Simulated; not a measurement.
AuCl, charge -1, doublet, at the geometry of the source list (the multiplicity is a formal guess) (core potentials on Au) (a gas-phase anion, which may not be bound at this level).

The program was given this input:
Input:
```yaml
crystal:
  periodic: [false, false, false]
  atoms:
    - {symbol: Au, position_ang: [-0.68490000, -0.60480000, -0.64320000]}
    - {symbol: Cl, position_ang: [0.68490000, 0.60480000, 0.64320000]}
basis:
  gaussian:
    orbitals: def2-SVP
hamiltonian:
  xc: pbe
total_charge: -1
magnetization: {spin_polarized: true, initial_magnetization: 1}
```

### Question
What does this run give for the total energy, number of basis functions, <S^2>?

### Answer

```yaml
total_energy: -595.7068 Eh
number_of_basis_functions: 50
"<S^2>": 0.752
```

A gas-phase anion may not be bound at this level; its values then depend on the basis.
